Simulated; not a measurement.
Reactions of CH8BNOSi (`CB(N)[SiH2]O`).

Computed with an electronic-structure code on PBE0-D4/def2-TZVP structures; ΔE is electronic, products minus reactants. CCSD(T)/CBS is the MP2 limit (def2-TZVPP, def2-QZVPP) plus CCSD(T) − MP2 in def2-TZVPP, frozen cores. This one scheme is used for every species. DFT in def2-TZVPP. B3LYP here is the variant with VWN-RPA as its local correlation; programs differ in this. For Se outer-core shells are correlated without core-valence functions, which leaves a few kJ/mol of doubt a bond. Scalar relativity is left out up to krypton. Each species was taken in one conformer, which may not be the lowest.

| reaction | B3LYP-D4 (kcal/mol) | ωB97M-V (kcal/mol) | MP2/CBS(def2) (kcal/mol) | PBE-D4 (kcal/mol) |
| --- | --- | --- | --- | --- |
| `CB(N)[SiH2]O` + H₂O → `O[SiH2]O` + `CBN` | -33.1 | -34.3 | -34.3 | -28.7 |
| `CB(N)[SiH2]O` → `CB(N)O[SiH3]` | -34.9 | -35.3 | -35.3 | -30.2 |
| `CB(N)[SiH2]O` + `C[SiH2]C` → `C[SiH2]C[SiH2]O` + `CBN` | -7.9 | -9.5 | -10.2 | -6.1 |
| `CB(N)[SiH2]O` + `C#N` → `CB(N)[SiH2]C#N` + H₂O | 6.4 | 6.5 | 5.7 | 4.4 |
| `CB(N)[SiH2]O` + SiH₄ → `CB(N)[SiH2][SiH3]` + H₂O | 16.7 | 17.5 | 16.9 | 11.4 |
| `CB(N)[SiH2]O` + HCl → `CB(Cl)[SiH2]O` + NH₃ | 9.0 | 8.8 | 7.6 | 8.5 |
| `CB(N)[SiH2]O` + `NC=[Se]` → `CNC=[Se]` + `NB[SiH2]O` | 13.6 | 14.1 | 13.5 | 14.1 |
| `CB(N)[SiH2]O` → `CBN` + `O[SiH]` | 36.0 | 35.1 | 40.2 | 38.4 |
| `CB(N)[SiH2]O` + H–F → `CB(F)[SiH2]O` + NH₃ | -1.6 | -1.6 | 1.2 | -0.2 |
| `CB(N)[SiH2]O` + `BF` → `CBF` + `NB[SiH2]O` | -3.6 | -3.9 | -2.8 | -3.9 |

**Question.** Give the CCSD(T)/CBS values in the same order. (Estimate.)

**Answer.** The calculation gave: -32.8, -34.4, -8.8, 5.9, 15.7, 8.3, 13.4, 37.5, -0.1, -3.3 kcal/mol.

Largest T1 diagnostic: 0.017, for `NC=[Se]`.

Wall-clock times of runs on species here (2 to 15 atoms): PBE0-D4/def2-TZVPP single point (22 runs), 0.15 to 4.9 s each on 2 to 4 threads, plus one NVIDIA H100 GPU for one of the runs; CCSD(T)/def2-TZVPP single point (22 runs), 0.25 s to 18 min each on 2 to 4 threads, plus one NVIDIA H100 GPU for one of the runs. They ran on various AMD EPYC, Arm Neoverse and Intel Xeon processors (where recorded). Some hosts and some GPUs were shared with other jobs. The program was a development build.
